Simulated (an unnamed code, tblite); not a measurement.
Cost and result up the ladder for WCp(NO)2(OMe) (C₆H₈N₂O₃W) (20 atoms). The state is a singlet with charge 0. Geometry: PBE-D4/def2-SVP.

```xyz
20

W    -0.559   -0.210    0.406
C     0.495    1.112   -1.321
C    -0.927    1.037   -1.560
C    -1.255   -0.322   -1.849
C    -0.039   -1.096   -1.791
C     1.026   -0.204   -1.471
H     1.065    2.019   -1.088
H    -1.628    1.881   -1.539
H    -2.253   -0.707   -2.095
H     0.049   -2.176   -1.961
H     2.070   -0.495   -1.306
N    -1.904   -1.356    0.955
O    -2.868   -2.041    1.082
N    -1.226    1.153    1.450
O    -1.719    2.130    1.918
O     0.985   -0.915    1.423
C     1.955   -0.119    2.047
H     2.486    0.564    1.335
H     2.728   -0.772    2.514
H     1.517    0.519    2.853
```

The unnamed code on 2 threads of AMD EPYC 7R13 on a shared host and a share (18 GiB) of an NVIDIA H100 80GB HBM3; xTB runs through tblite. Times are rough, summed over both states, and most runs start from the orbitals of an earlier one. No level here is sound enough to serve as a yardstick. The other state is a doublet.

In the def2 sets W takes a core potential; there is no spin–orbit coupling. The xTB rows come from tblite. Single mean-field runs in def2-TZVP are fitted with def2-universal-jkfit.

Run but left out: B2PLYP/def2-TZVP (singlet: restricted singlet, unstable in another Hartree–Fock run and untested here).

Raw xTB energies of ions are shifted by several eV.

```tsv
level	functions	wall time	vertical IE (eV)	remarks
GFN1-xTB	69	–	13.46	–
GFN2-xTB	61	–	12.30	–
revPBE-D4/def2-TZVP (with forces)	429	7.9 s	7.31	restricted SCF unstable in HF (singlet)
PBE0-D4/def2-TZVP	429	8.6 s	7.51	restricted SCF unstable in HF (singlet)
PBE-D4/def2-TZVP (with forces)	429	9 s	7.33	–
r2SCAN-D4/def2-TZVP	429	9.2 s	7.39	restricted SCF unstable in HF (singlet)
ωB97M-V/def2-TZVP	429	11 s	7.50	restricted SCF unstable in HF (singlet), spin-contaminated (⟨S²⟩ 0.84) (+1 doublet)
```
